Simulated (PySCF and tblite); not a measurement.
The numbers below are computed, except where a source is named.
2 diastereomers of C₅H₉FSi, numbered alike:

```json
{"isomer": "A", "SMILES": "[CH:1]#[C:2][C@@H:3]([F:4])[C@H:5]([CH3:6])[SiH3:7]", "descriptors (one enantiomer)": "3R, 5S"}
{"isomer": "B", "SMILES": "[CH:1]#[C:2][C@H:3]([F:4])[C@H:5]([CH3:6])[SiH3:7]", "descriptors (one enantiomer)": "3S, 5S"}
```

Each isomer is a Boltzmann average at 298.15 K over at most 6 conformers: GFN2-xTB geometries, energies PBE0/pcSseg-1 (IEF-PCM, water) (D3(BJ) added where defined), GIAO shieldings PBE0/pcSseg-1 (IEF-PCM, water), GFN2-xTB thermal terms. Programs: PySCF with density fitting and tblite.

Q: What shifts does each isomer give (ppm)?

A: 
A: ¹H (against TMS): 5.54 (H3, 1H), 2.76 (H1, 1H), 1.80 (H5, 1H), 1.34 (H6, 3H). ¹³C (against TMS): 89.9 (C3), 89.8 (C1), 86.6 (C2), 28.8 (C5), 15.0 (C6). ¹⁹F (against CFCl3): -202.9 (F4). ²⁹Si (against TMS): -66.7 (Si7).

B: ¹H (against TMS): 5.61 (H3, 1H), 2.74 (H1, 1H), 1.86 (H5, 1H), 1.37 (H6, 3H). ¹³C (against TMS): 90.2 (C3), 89.4 (C1), 86.5 (C2), 29.7 (C5), 14.8 (C6). ¹⁹F (against CFCl3): -202.8 (F4). ²⁹Si (against TMS): -66.8 (Si7). H not on carbon is left out.

Unscaled ¹⁹F and ²⁹Si shifts at such levels can be off by tens of ppm; differences between conformers or isomers are more reliable. Shifts are unscaled: against experiment ¹³C can be off by 15 ppm or more and ¹H by 0.8 ppm.

The run behind this (16 atoms in its input) took 3.3 min of wall time on one thread of Arm Neoverse V1, with a peak memory of 1.1 GiB. The host was shared with other jobs.
